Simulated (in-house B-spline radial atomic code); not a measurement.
# Es⁶⁺: [Xe] 4f14 5d10 5f8 6s2 6p5 (an excited or competing configuration)

All numbers are computed (Dirac-Hartree-Fock, average of configuration; Fermi nucleus of rms radius 5.85048 fm) with an all-electron radial atomic-structure program (B-spline basis), not measured.

Screening seen three ways: the hydrogenic charge with the same mean radius, Z_r = [3n² - l(l+1)]/(2<r>), the one with the same energy, Z_e = n√(-2ε), and Slater's rules. Values are occupation-weighted means over j. An effective charge above Z reflects the relativistic contraction of the inner shells.

| shell | electrons | ε (eV) | <r> (bohr) | Z_r | Z_e | Slater |
| --- | --- | --- | --- | --- | --- | --- |
| 1s | 2 | -139550 | 0.0122 | 122.94 | 101.28 | 98.70 |
| 2s | 2 | -27091 | 0.0503 | 119.29 | 89.24 | 94.85 |
| 2p | 6 | -22468 | 0.04777 | 104.66 | 81.27 | 94.85 |
| 3s | 2 | -7151.3 | 0.1314 | 102.76 | 68.78 | 87.75 |
| 3p | 6 | -5853.3 | 0.1363 | 91.74 | 62.22 | 87.75 |
| 3d | 10 | -4612.3 | 0.1263 | 83.12 | 55.24 | 77.85 |
| 4s | 2 | -2008.8 | 0.2837 | 84.60 | 48.60 | 71.25 |
| 4p | 6 | -1573.5 | 0.3057 | 75.23 | 43.02 | 71.25 |
| 4d | 10 | -1107 | 0.3188 | 65.87 | 36.08 | 59.85 |
| 4f | 14 | -665.4 | 0.3099 | 58.08 | 27.97 | 48.45 |
| 5s | 2 | -541.27 | 0.5815 | 64.49 | 31.54 | 41.35 |
| 5p | 6 | -397.49 | 0.6512 | 56.05 | 27.03 | 41.35 |
| 5d | 10 | -234.5 | 0.7547 | 45.72 | 20.76 | 27.85 |
| 6s | 2 | -145.47 | 1.234 | 43.75 | 19.62 | 14.80 |
| 6p | 5 | -104.79 | 1.452 | 36.50 | 16.65 | 14.80 |
| 5f | 8 | -92.62 | 0.9967 | 31.61 | 13.05 | 18.55 |

The least bound orbital is 5f7/2 at -91.72 eV, while the most diffuse is 6p3/2 (<r> = 1.513 bohr against 1.005 bohr): energy order and size order differ.

Spin-orbit splittings of the orbital energies (j = l + 1/2 above j = l - 1/2 when positive): 2p 5554 eV, 3p 1316 eV, 3d 253 eV, 4p 359.8 eV, 4d 64.61 eV, 4f 17.59 eV, 5p 91.95 eV, 5d 14.11 eV, 6p 18.77 eV, 5f 2.098 eV.

For the 1s electron the small component carries 15.1 % of the norm, the zero-frequency Breit interaction raises the level by 663.1 eV, self-energy by 475.5 eV, and vacuum polarisation lowers it by 132.9 eV.

The density falls to 0.001 bohr⁻³ at 2.968 bohr; Σ<r²> = 38.478 bohr² gives, by the non-relativistic formula and without the paramagnetism of open shells, a Langevin diamagnetic susceptibility of -30.47×10⁻⁶ cm³/mol.

Cost: the calculation behind this needed 1.8 s (wall time) on one thread (processor not recorded).
